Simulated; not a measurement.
Valence configurations of Rf III (all share [Rn]). All-electron calculation, Dirac Kohn-Sham, BLYP, spin-unpolarised, spherical densities, finite nucleus; open shells fill j = l - 1/2 first; Fermi nuclear charge, rms radius 5.95 fm (estimated from 0.836 A^(1/3) + 0.57 fm). Program: a radial shooting solver on a logarithmic mesh with Libxc functionals. Energies are relative to 5f14 7s2; eigenvalues in eV.

\begin{tabular}{lrrrrrr}
valence & E (eV) & e(5f5/2) & e(5f7/2) & e(6d3/2) & e(7p1/2) & e(7s1/2) \\ \hline
5f14 7s2 & 0.000 & -37.255 & -34.259 & - & - & -20.272 \\
5f14 6d1 7s1 & 1.525 & -35.248 & -32.257 & -17.701 & - & -19.445 \\
5f14 6d1 7p1 & 6.899 & -36.330 & -33.338 & -18.532 & -14.655 & - \\
5f14 6d0.5 7s0.5 7p1 & 6.181 & -37.320 & -34.325 & -19.157 & -14.957 & -20.481 \\
5f14 7s1 7p1 & 5.577 & -38.343 & -35.344 & - & -15.264 & -20.892 \\
5f13 7s2 7p1 & 22.902 & -45.880 & -42.761 & - & -16.412 & -22.502 \\
5f13 7s1 7p2 & 29.039 & -46.903 & -43.781 & - & -16.881 & -23.066 \\
5f13 6d1 7s1 7p1 & 22.948 & -43.667 & -40.554 & -21.335 & -15.776 & -21.649 \\
5f13 6d1.5 7s0.5 7p1 & 23.170 & -42.599 & -39.490 & -20.659 & -15.464 & -21.231 \\
5f13.5 6d0.5 7s2 & 8.100 & -39.928 & -36.875 & -19.755 & - & -20.672 \\
\end{tabular}

NIST lists [Rn] 5f14 7s2 as the ground configuration; this level of theory agrees among the configurations tried. The energies are those of spherical spin-averaged densities, not of single terms.

Cost: 10 timed runs behind this took 0.21 to 0.24 s of wall time each (median 0.23 s), on one thread (processor not recorded).
